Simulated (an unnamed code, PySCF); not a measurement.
This PySCF input computes a CCSD(T)/cc-pVDZ energy:

```python
from pyscf import gto, scf, mp, cc as ccmod

mol = gto.M(
    atom='''
    C    -0.00000000   -0.00000000   -0.62581265
    N     0.00000000    0.00000000    0.53641084
    ''',
    basis='cc-pvdz',
    charge=0,
    spin=1,
    symmetry='C2v',
    verbose=4,
)

mf = scf.UHF(mol)
mf.conv_tol = 1e-10
mf.max_cycle = 100
mf.kernel()
mp2 = mp.MP2(mf, frozen=2).run()
cc = ccmod.CCSD(mf, frozen=2)
cc.max_cycle = 100
cc.kernel()
et = cc.ccsd_t()
print(f'E(CCSD(T)) = {cc.e_tot + et:.9f}')
```

Problem. Write the same calculation for the unnamed code and say what it gives.

Solution. 
Unnamed-code input:
```yaml
crystal:
  periodic: [false, false, false]
  atoms:
    - {symbol: C, position_ang: [-0.00000000, -0.00000000, -0.62581265]}
    - {symbol: N, position_ang: [0.00000000, 0.00000000, 0.53641084]}
basis:
  gaussian:
    orbitals: cc-pVDZ
magnetization: {spin_polarized: true, initial_magnetization: 1}
correlation: {method: ccsd_t, electrons: outside_noble_gas}
```
It gives -92.48814 Eh, and PySCF -92.48814 Eh, a difference of 0.00 mEh, from the treatment of integrals.
